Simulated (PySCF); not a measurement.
C4H6ClFO.
Atom-mapped SMILES: `[CH3:1][C@H:2]([CH2:3][F:4])[C:5](=[O:6])[Cl:7]` (hydrogens: H8, H9, H10 on C1; H11 on C2; H12, H13 on C3)

Computed, not measured: TDDFT CAM-B3LYP/def2-SVPD, vertical, gas phase, core orbitals frozen in the response (PySCF 2.14.0, density-fitted response routines). The structure is a single GFN2-xTB conformer in the gas phase; no vibrational or solvent corrections. Torsions of this conformer, `[CH3:1][C@H:2]([CH2:3][F:4])[C:5](=[O:6])[Cl:7]`: C1–C2–C3–F4 167°, C1–C2–C5–O6 96°.

```tsv
state	E (eV)	λ (nm)	f	|μ| (D)	main configurations (H = HOMO, L = LUMO)
S1	5.16	240.2	0.0004	0.14	H→L (96%)
S2	6.67	185.9	0.0001	0.07	H-1→L (93%)
S3	7.11	174.4	0.013	0.70	H-2→L (78%), H→L+2 (13%)
S4	7.96	155.7	0.0031	0.32	H-3→L (78%), H-4→L (14%)
S5	8.12	152.6	0.029	0.97	H-1→L+2 (54%), H→L+2 (13%)
S6	8.24	150.4	0.0065	0.46	H-2→L+2 (67%)
S7	8.46	146.5	0.051	1.26	H-4→L (69%), H-3→L (9%)
S8	8.50	145.9	0.039	1.11	H→L+1 (75%), H→L+5 (12%)
```

Triplets, Tamm–Dancoff:

```tsv
state	E (eV)	λ (nm)	main configurations (H = HOMO, L = LUMO)
T1	4.65	266.8	H→L (94%)
T2	5.88	210.8	H-2→L (70%)
T3	6.51	190.5	H-1→L (89%)
```

The lowest singlet lies at 5.16 eV (240 nm, ultraviolet) and is dark (f under 0.0005); its leading configuration is HOMO→LUMO (96%). The strongest level in the table is S7 at 8.46 eV (147 nm, f = 0.051). S1 has the pattern of n→π* at C=O. The oscillator strengths of these states sum to 0.143; summed over the whole spectrum of an exact calculation they would give the number of electrons, 64 (Thomas–Reiche–Kuhn). Weighted by f, the mean energy of these states is 8.25 eV. Of the 8 states listed, 4 reach f = 0.01 and 2 stay under 0.0005. Singlets were solved by full linear response, triplets in the Tamm–Dancoff approximation.

Run time: the TDDFT CAM-B3LYP/def2-SVPD run behind this (13 atoms in its input) took 31 s of wall time on one thread of Intel Xeon 6975P-C, with a peak memory of 0.9 GiB. The host was shared, so the time is rough.
